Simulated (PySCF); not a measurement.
PySCF input (TPSSh/def2-TZVPD):

```python
from pyscf import gto, scf, dft

mol = gto.M(
    atom='''
    Se   -0.00415543   -0.01140924    0.36621161
    F     1.24346324   -0.73006995   -0.47029783
    F     0.03071145    1.45824604   -0.41588255
    F    -1.25847638   -0.68507453   -0.49728572
    ''',
    basis='def2-tzvpd',
    charge=1,
    spin=0,
    verbose=4,
)

mf = dft.RKS(mol, xc='tpssh').density_fit(auxbasis='def2-universal-jkfit')
mf.grids.level = 3
mf.conv_tol = 1e-9
mf.max_cycle = 100
mf.max_memory = 1500
mf.kernel()
if not mf.converged:
    mf = mf.newton()
    mf.kernel(mf.make_rdm1())
mf.analyze()
```

Output:

```
PySCF version 2.14.0

[INPUT] verbose = 4
[INPUT] num. atoms = 4
[INPUT] num. electrons = 60
[INPUT] charge = 1
[INPUT] spin (= nelec alpha-beta = 2S) = 0
[INPUT] symmetry False subgroup None
[INPUT] Mole.unit = angstrom
[INPUT] Symbol           X                Y                Z      unit          X                Y                Z       unit  Magmom
[INPUT]  1 Se    -0.004155430000  -0.011409240000   0.366211610000 AA   -0.007852624630  -0.021560338889   0.692039646536 Bohr   0.0
[INPUT]  2 F      1.243463240000  -0.730069950000  -0.470297830000 AA    2.349804969564  -1.379632257275  -0.888734095677 Bohr   0.0
[INPUT]  3 F      0.030711450000   1.458246040000  -0.415882550000 AA    0.058036229388   2.755685637832  -0.785904119486 Bohr   0.0
[INPUT]  4 F     -1.258476380000  -0.685074530000  -0.497285720000 AA   -2.378175692434  -1.294603236615  -0.939733816457 Bohr   0.0

nuclear repulsion = 343.118556784185
number of shells = 61
number of NR pGTOs = 277
number of NR cGTOs = 177
basis = def2-tzvpd
ecp = {}

******** <class 'pyscf.df.df_jk.DFRKS'> ********
method = DFRKS
initial guess = minao
damping factor = 0
level_shift factor = 0
DIIS = <class 'pyscf.scf.diis.CDIIS'>
diis_start_cycle = 1
diis_space = 8
diis_damp = 0
SCF conv_tol = 1e-09
SCF conv_tol_grad = None
SCF max_cycles = 100
direct_scf = False
XC library pyscf.dft.libxc version 7.1.2
    S. Lehtola, C. Steigemann, M. J. T. Oliveira, and M. A. L. Marques,  SoftwareX 7, 1–5 (2018)
XC functionals = tpssh
    V. N. Staroverov, G. E. Scuseria, J. Tao, and J. P. Perdew,  J. Chem. Phys. 119, 12129 (2003)
radial grids:
    Treutler-Ahlrichs [JCP 102, 346 (1995); DOI:10.1063/1.469408] (M4) radial grids

becke partition: Becke, JCP 88, 2547 (1988); DOI:10.1063/1.454033
pruning grids: <function nwchem_prune>
grids dens level: 3
symmetrized grids: False
atomic radii adjust function: <function treutler_atomic_radii_adjust>
small_rho_cutoff = 0
Set gradient conv threshold to 3.16228e-05
Initial guess from minao.
tot grids = 63216
******** <class 'pyscf.df.df.DF'> ********
auxbasis = def2-universal-jkfit
init E= -2700.86586499988
  HOMO = -0.385833681239639  LUMO = -0.087251965675822  gap/eV = 8.12482
cycle= 1 E= -2700.55253905343  delta_E= 0.313  |g|= 1.16  |ddm|=  1.9
  HOMO = -0.609434519131517  LUMO = -0.435846785457272  gap/eV = 4.72356
cycle= 2 E= -2699.75627676196  delta_E= 0.796  |g|= 2.55  |ddm|=    2
  HOMO = -0.687688357633238  LUMO = -0.391038535946906  gap/eV = 8.07225
cycle= 3 E= -2700.76671495102  delta_E= -1.01  |g|= 0.192  |ddm|= 1.28
[...]
cycle= 9 E= -2700.77148479646  delta_E= -1.55e-10  |g|= 2.38e-05  |ddm|= 2.86e-05
  HOMO = -0.665245725855824  LUMO = -0.370627973646042  gap/eV = 8.01696
Extra cycle  E= -2700.77148479603  delta_E= 4.34e-10  |g|= 5.63e-05  |ddm|= 3.84e-05
converged SCF energy = -2700.77148479603
**** SCF Summaries ****
Total Energy =                       -2700.771484796026925
Nuclear Repulsion Energy =             343.118556784184705
One-electron Energy =                -4423.372588761642874
Two-electron Energy =                 1379.482547181430846
Two-electron Coulomb Energy =         1497.664509873899988
DFT Exchange-Correlation Energy =     -118.181962692469071
HOMO-LUMO gap [eV] =                     8.016957383725090
**** MO energy ****
MO #1   energy= -454.108023737026  occ= 2
MO #2   energy= -58.3496979665209  occ= 2
MO #3   energy= -52.3736139537495  occ= 2
MO #4   energy= -52.3736139212004  occ= 2
MO #5   energy= -52.3712602876018  occ= 2
MO #6   energy= -24.934167692699   occ= 2
MO #7   energy= -24.934143639519   occ= 2
MO #8   energy= -24.9341376164591  occ= 2
MO #9   energy= -8.23676692051697  occ= 2
MO #10  energy= -6.17195947302536  occ= 2
MO #11  energy= -6.17195922826977  occ= 2
MO #12  energy= -6.16418735902751  occ= 2
MO #13  energy= -2.53584122403623  occ= 2
MO #14  energy= -2.53583779761248  occ= 2
MO #15  energy= -2.52984725460951  occ= 2
MO #16  energy= -2.52984213897155  occ= 2
MO #17  energy= -2.52697181970637  occ= 2
MO #18  energy= -1.54229509498401  occ= 2
MO #19  energy= -1.48411651846379  occ= 2
MO #20  energy= -1.48411047642009  occ= 2
MO #21  energy= -1.0224382342948   occ= 2
MO #22  energy= -0.82942816913472  occ= 2
MO #23  energy= -0.829423566687159 occ= 2
MO #24  energy= -0.795832558822048 occ= 2
MO #25  energy= -0.7350029587222   occ= 2
MO #26  energy= -0.73499907935452  occ= 2
MO #27  energy= -0.705761803613174 occ= 2
MO #28  energy= -0.705755924698659 occ= 2
MO #29  energy= -0.695640420570791 occ= 2
MO #30  energy= -0.665245725855824 occ= 2
MO #31  energy= -0.370627973646042 occ= 0
MO #32  energy= -0.370627248208312 occ= 0
MO #33  energy= -0.30094719132714  occ= 0
MO #34  energy= -0.162723672444557 occ= 0
MO #35  energy= -0.110515273755032 occ= 0
MO #36  energy= -0.109178186646805 occ= 0
MO #37  energy= -0.109177957896686 occ= 0
MO #38  energy= -0.0671848523051036 occ= 0
MO #39  energy= -0.060551839032183 occ= 0
MO #40  energy= -0.0605496560124814 occ= 0
MO #41  energy= -0.0586622849635168 occ= 0
MO #42  energy= -0.0586620094288848 occ= 0
MO #43  energy= -0.00834038903138207 occ= 0
MO #44  energy= 0.000241377933088538 occ= 0
MO #45  energy= 0.000647419835921814 occ= 0
MO #46  energy= 0.000647637953076725 occ= 0
MO #47  energy= 0.0226618448214522 occ= 0
MO #48  energy= 0.0226627556811322 occ= 0
MO #49  energy= 0.0295664777708215 occ= 0
MO #50  energy= 0.0321135192485876 occ= 0
MO #51  energy= 0.0321139504100425 occ= 0
MO #52  energy= 0.0848273796109175 occ= 0
MO #53  energy= 0.124658393674953  occ= 0
MO #54  energy= 0.124661141946133  occ= 0
MO #55  energy= 0.125474875458899  occ= 0
MO #56  energy= 0.175003375516499  occ= 0
MO #57  energy= 0.175004103494914  occ= 0
MO #58  energy= 0.179939217423124  occ= 0
MO #59  energy= 0.195041685253595  occ= 0
MO #60  energy= 0.19504360472075   occ= 0
MO #61  energy= 0.213222492403811  occ= 0
MO #62  energy= 0.286872508869012  occ= 0
MO #63  energy= 0.286880025640028  occ= 0
MO #64  energy= 0.336288464956703  occ= 0
MO #65  energy= 0.349362834030504  occ= 0
MO #66  energy= 0.350077302361632  occ= 0
MO #67  energy= 0.350078670496423  occ= 0
MO #68  energy= 0.39923838435956   occ= 0
MO #69  energy= 0.399245398702389  occ= 0
MO #70  energy= 0.431976746343368  occ= 0
MO #71  energy= 0.431978620396934  occ= 0
MO #72  energy= 0.44707214319912   occ= 0
MO #73  energy= 0.448306435836694  occ= 0
MO #74  energy= 0.448309330737724  occ= 0
MO #75  energy= 0.448732180043417  occ= 0
MO #76  energy= 0.520019592794614  occ= 0
MO #77  energy= 0.520023762787943  occ= 0
MO #78  energy= 0.586107258819174  occ= 0
MO #79  energy= 0.628632446936271  occ= 0
MO #80  energy= 0.628636308091323  occ= 0
MO #81  energy= 0.733300747509844  occ= 0
MO #82  energy= 0.733305280286784  occ= 0
MO #83  energy= 0.744351908430239  occ= 0
MO #84  energy= 0.764337100531159  occ= 0
MO #85  energy= 0.853846593791288  occ= 0
MO #86  energy= 0.85384769993489   occ= 0
MO #87  energy= 0.881886730113023  occ= 0
MO #88  energy= 0.919442389052799  occ= 0
MO #89  energy= 0.923235257408656  occ= 0
MO #90  energy= 0.923236355273277  occ= 0
MO #91  energy= 0.956673229762247  occ= 0
MO #92  energy= 0.959401591386287  occ= 0
MO #93  energy= 0.959408872402918  occ= 0
MO #94  energy= 1.03439375948702   occ= 0
MO #95  energy= 1.12724990315195   occ= 0
MO #96  energy= 1.1272544527519    occ= 0
MO #97  energy= 1.19220811906767   occ= 0
MO #98  energy= 1.22653098291007   occ= 0
MO #99  energy= 1.22653893755797   occ= 0
MO #100 energy= 1.32934541992861   occ= 0
MO #101 energy= 1.32935052343691   occ= 0
MO #102 energy= 1.35643424991147   occ= 0
MO #103 energy= 1.67471115230598   occ= 0
MO #104 energy= 1.71205682278772   occ= 0
MO #105 energy= 1.71205940037532   occ= 0
MO #106 energy= 1.92887763159931   occ= 0
MO #107 energy= 1.95299463419386   occ= 0
[...]
```
